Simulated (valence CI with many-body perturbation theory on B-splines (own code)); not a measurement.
E1 line list for Mc¹⁰⁰⁺

Calculated by configuration interaction combined with many-body perturbation theory (CI+MBPT): five valence electrons over a frozen Dirac-Fock core [Ne], a basis of 11 s, 11 p, 10 d, 8 f, 5 g, 2 h functions for each j, with the one-electron correlation potential Σ1, the two-electron term Σ2, the three-electron term Σ3, Breit, model QED; selected CI, second order for the rest, scaled by the run's own slope (own B-spline code, finite nucleus).

No measured spectrum was set against this ion. As an estimate, large intervals hold to a few tenths of a per cent, small ones and those within an open d or f shell to about a per cent. Among the levels kept, up to 4000 cm⁻¹ of a level comes from second order outside the variational space, and about a tenth of that is noise between levels of different J, which matters for small intervals. The start configuration was taken from a lighter ion of the sequence.

Lines 201 to 250 of 534 in falling wavelength, among levels below 636.74 Ry, chosen from the strongest by gf and those to the six lowest levels. Wavelengths and rates use the calculated energies. Electric multipoles are in the length gauge, E1 and E2 with the static RPA response of the core. Weak lines are less certain than strong ones. Lines between different terms over intervals too small for the method are left out, as are lines whose strength nearly cancels. The highest levels of a list are the least certain.

Levels are named by their leading jj configuration (3d3/2^4 stands for four electrons in 3d with j = 3/2), which in mixed levels can hold well under half, so a name can repeat and another be missing. Letters in brackets count levels of one name in rising energy.

```csv
λ vac (Å),Upper,Lower,A (s⁻¹),S (a.u.) with core polarisation,S without
3.235,(3s 3p1/2 3p3/2^3) J=5/2,(3s^2 3p1/2 3p3/2^2) J=5/2,9.52e+13,9.55e-03,9.64e-03
3.235,(3p1/2^2 3p3/2^2 3d3/2) J=7/2,(3s^2 3p1/2 3d3/2^2) J=5/2,9.24e+13,1.23e-02,1.25e-02
3.234,(3s 3p1/2^2 3p3/2 3d5/2) J=7/2 [b],(3s^2 3p1/2^2 3d5/2) J=5/2,7.57e+13,1.01e-02,1.02e-02
3.234,(3s 3p1/2 3p3/2^3) J=1/2,(3s^2 3p1/2 3p3/2^2) J=1/2,8.69e+13,2.90e-03,2.93e-03
3.233,(3s 3p1/2 3p3/2^2 3d3/2) J=3/2 [b],(3s^2 3p1/2 3p3/2 3d3/2) J=5/2 [a],1.98e+13,1.32e-03,1.33e-03
3.233,(3s 3p1/2 3p3/2^2 3d5/2) J=1/2 [c],(3s^2 3p1/2 3p3/2 3d5/2) J=3/2 [b],5.46e+13,1.82e-03,1.84e-03
3.232,(3s 3p1/2 3p3/2 3d3/2^2) J=1/2 [c],(3s^2 3p1/2 3d3/2^2) J=1/2,1.24e+14,4.15e-03,4.19e-03
3.232,(3s 3p1/2 3p3/2^2 3d5/2) J=3/2 [b],(3s^2 3p1/2 3p3/2 3d5/2) J=5/2 [a],3.69e+13,2.46e-03,2.48e-03
3.231,(3s 3p1/2 3p3/2 3d3/2^2) J=5/2 [b],(3s 3p1/2^2 3p3/2 3d3/2) J=5/2 [b],5.87e+13,5.86e-03,5.92e-03
3.231,(3s 3p1/2 3p3/2^2 3d3/2) J=3/2 [c],(3s^2 3p1/2 3p3/2 3d3/2) J=3/2 [b],3.96e+13,2.64e-03,2.66e-03
3.230,(3s 3p1/2 3p3/2^2 3d5/2) J=7/2 [e],(3s^2 3p1/2 3p3/2 3d5/2) J=7/2 [b],9.10e+13,1.21e-02,1.22e-02
3.230,(3s 3p1/2 3p3/2^3) J=3/2 [b],(3s^2 3p1/2 3p3/2^2) J=1/2,2.09e+13,1.39e-03,1.40e-03
3.230,(3s 3p1/2 3p3/2 3d3/2^2) J=3/2 [d],(3s 3p1/2^2 3p3/2 3d3/2) J=5/2 [b],4.57e+13,3.04e-03,3.07e-03
3.228,(3s 3p1/2 3p3/2^2 3d3/2) J=1/2 [d],(3s^2 3p1/2 3p3/2 3d3/2) J=1/2 [b],4.01e+13,1.33e-03,1.34e-03
3.228,(3s^2 3p1/2 3p3/2 3d3/2) J=3/2 [a],(3s^2 3p1/2^2 3p3/2) J=3/2,3.93e+13,2.61e-03,2.63e-03
3.227,(3s 3p1/2 3p3/2^2 3d5/2) J=7/2 [c],(3s^2 3p1/2 3p3/2 3d5/2) J=5/2 [a],1.59e+13,2.12e-03,2.14e-03
3.227,(3s 3p1/2^2 3p3/2 3d3/2) J=3/2 [b],(3s^2 3p1/2^2 3d3/2) J=3/2,3.91e+13,2.60e-03,2.62e-03
3.227,(3s 3p1/2 3p3/2 3d3/2^2) J=5/2 [a],(3s 3p1/2^2 3p3/2 3d3/2) J=3/2 [a],2.13e+13,2.12e-03,2.15e-03
3.226,(3s 3p1/2 3p3/2^2 3d5/2) J=7/2 [d],(3s^2 3p1/2 3p3/2 3d5/2) J=5/2 [b],2.23e+13,2.95e-03,2.98e-03
3.226,(3s 3p1/2 3p3/2 3d3/2^2) J=3/2 [c],(3s 3p1/2^2 3p3/2 3d3/2) J=1/2 [b],2.53e+13,1.68e-03,1.70e-03
3.226,(3s 3p1/2 3p3/2^2 3d5/2) J=5/2 [a],(3s^2 3p1/2 3p3/2 3d5/2) J=7/2 [a],1.87e+13,1.86e-03,1.88e-03
3.225,(3s 3p1/2 3p3/2^2 3d3/2) J=5/2 [e],(3s^2 3p1/2 3p3/2 3d3/2) J=5/2 [b],1.09e+14,1.08e-02,1.09e-02
3.224,(3s 3p1/2 3p3/2^2 3d3/2) J=7/2 [b],(3s^2 3p1/2 3p3/2 3d3/2) J=7/2,4.40e+13,5.82e-03,5.87e-03
3.224,(3s 3p1/2 3p3/2 3d3/2^2) J=7/2 [b],(3s 3p1/2^2 3p3/2 3d3/2) J=5/2 [b],2.94e+14,3.88e-02,3.92e-02
3.224,(3s 3p1/2 3p3/2^2 3d5/2) J=3/2 [d],(3s^2 3p1/2 3p3/2 3d5/2) J=3/2 [b],4.15e+13,2.75e-03,2.77e-03
3.224,(3s 3p1/2 3p3/2 3d3/2^2) J=5/2 [e],(3s^2 3p1/2 3d3/2^2) J=3/2,3.28e+14,3.25e-02,3.28e-02
3.223,(3s^2 3p1/2 3d3/2^2) J=5/2,(3s^2 3p1/2^2 3d3/2) J=3/2,3.40e+13,3.38e-03,3.40e-03
3.223,(3p1/2^2 3p3/2^2 3d3/2) J=5/2,(3s^2 3p1/2 3d3/2^2) J=5/2,3.68e+13,3.65e-03,3.68e-03
3.223,(3p1/2^2 3p3/2 3d3/2^2) J=5/2,(3s 3p1/2^2 3d3/2^2) J=5/2,2.52e+13,2.50e-03,2.52e-03
3.222,(3s 3p1/2 3p3/2^3) J=5/2,(3s^2 3p1/2 3p3/2^2) J=3/2,2.55e+11,2.53e-05,2.54e-05
3.221,(3s 3p1/2 3p3/2^2 3d3/2) J=3/2 [c],(3s^2 3p1/2 3p3/2 3d3/2) J=5/2 [a],7.76e+13,5.12e-03,5.17e-03
3.220,(3s 3p1/2 3p3/2 3d3/2^2) J=3/2 [h],(3s^2 3p1/2 3d3/2^2) J=3/2,3.83e+13,2.53e-03,2.55e-03
3.220,(3s 3p1/2 3p3/2^2 3d3/2) J=3/2 [b],(3s^2 3p1/2 3p3/2 3d3/2) J=3/2 [a],4.47e+13,2.95e-03,2.97e-03
3.219,(3s 3p1/2 3p3/2^2 3d5/2) J=9/2 [c],(3s^2 3p1/2 3p3/2 3d5/2) J=9/2,5.35e+13,8.81e-03,8.89e-03
3.219,(3p1/2^2 3p3/2^2 3d3/2) J=5/2,(3s 3p1/2^2 3p3/2 3d3/2) J=3/2 [b],9.42e+13,9.30e-03,9.39e-03
3.218,(3s 3p1/2 3p3/2^2 3d5/2) J=3/2 [e],(3s^2 3p1/2 3p3/2 3d5/2) J=1/2,7.87e+13,5.18e-03,5.23e-03
3.218,(3s 3p1/2 3p3/2^2 3d5/2) J=5/2 [c],(3s^2 3p1/2 3p3/2 3d5/2) J=3/2 [a],6.86e+13,6.77e-03,6.84e-03
3.218,(3s 3p1/2 3p3/2^2 3d3/2) J=3/2 [f],(3s^2 3p1/2 3p3/2 3d3/2) J=5/2 [b],6.38e+13,4.20e-03,4.23e-03
3.218,(3s 3p1/2 3p3/2^2 3d5/2) J=5/2 [e],(3s^2 3p1/2 3p3/2 3d5/2) J=5/2 [b],1.50e+13,1.48e-03,1.49e-03
3.217,(3s 3p1/2 3p3/2 3d3/2^2) J=3/2 [e],(3s 3p1/2^2 3p3/2 3d3/2) J=5/2 [b],4.22e+13,2.78e-03,2.80e-03
3.217,(3s^2 3p1/2 3d3/2 3d5/2) J=5/2 [a],(3s^2 3p1/2^2 3d5/2) J=5/2,9.17e+12,9.04e-04,9.11e-04
3.217,(3s 3p1/2^2 3p3/2^2) J=1/2,(3s^2 3p1/2^2 3p3/2) J=3/2,4.11e+13,1.35e-03,1.36e-03
3.216,(3s 3p1/2 3p3/2^2 3d5/2) J=3/2 [e],(3s^2 3p1/2 3p3/2 3d5/2) J=3/2 [b],8.31e+13,5.46e-03,5.51e-03
3.216,(3p1/2^2 3p3/2 3d3/2^2) J=7/2,(3s 3p1/2^2 3d3/2^2) J=5/2,1.87e+14,2.46e-02,2.48e-02
3.215,(3s 3p1/2 3p3/2 3d3/2^2) J=1/2 [d],(3s^2 3p1/2 3d3/2^2) J=3/2,1.04e+14,3.41e-03,3.44e-03
3.215,(3s 3p1/2 3p3/2^2 3d3/2) J=1/2 [b],(3s^2 3p1/2 3p3/2 3d3/2) J=3/2 [b],1.17e+14,3.85e-03,3.89e-03
3.215,(3s 3p1/2 3p3/2^2 3d5/2) J=5/2 [b],(3s^2 3p1/2 3p3/2 3d5/2) J=7/2 [a],3.88e+13,3.82e-03,3.85e-03
3.214,(3s^2 3p1/2 3p3/2 3d3/2) J=5/2 [a],(3s^2 3p1/2^2 3p3/2) J=3/2,9.88e+10,9.71e-06,9.77e-06
3.214,(3s 3p1/2 3p3/2 3d3/2^2) J=5/2 [c],(3s 3p1/2^2 3p3/2 3d3/2) J=5/2 [b],1.11e+13,1.09e-03,1.10e-03
3.213,(3s^2 3p1/2 3d3/2 3d5/2) J=7/2 [a],(3s^2 3p1/2^2 3d5/2) J=5/2,3.85e+12,5.04e-04,5.09e-04
```

Time and hardware: the calculation behind this needed 2.8 min of wall time on one thread of Arm Neoverse V1. The host was shared with other jobs, which can slow a run.
